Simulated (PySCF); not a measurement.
How methods differ on the excitation energy of Rn⁺

Rn⁺ [Xe] 4f14 5d10 6s2 6p5 (2P) → Rn⁺ [Xe] 4f14 5d10 6s2 6p4 6d1 (high-spin determinant), as a difference of total energies. Computed with PySCF 2.14 in aug-cc-pwCVDZ-PP with ECP60MDF, with scalar relativity through the core potential. Correlated levels: valence and next inner shell: nothing frozen outside the core potential. The calculations carry no spin-orbit coupling.

```csv
method,excitation energy (eV)
UHF,11.271
MP2 (valence and next inner shell),12.166
SCS-MP2 (valence and next inner shell),12.069
CCSD (valence and next inner shell),11.888
CCSD(T) (valence and next inner shell),11.840
```

How much does correlation contribute at CCSD(T) (valence and next inner shell)?

11.840 − (11.271) = 0.569 eV, measured against UHF.

Spin-orbit coupling is strong in these open shells (close to jj coupling). The scalar numbers leave it out and a first-order estimate fails, so it can dominate the gap to the real levels.

The promoted electron is Rydberg-like, and one or two diffuse shells describe it only roughly, which tends to raise the upper state.

One determinant can mix LS terms or lose the atom's symmetry, so its energy needn't be that of a pure term.
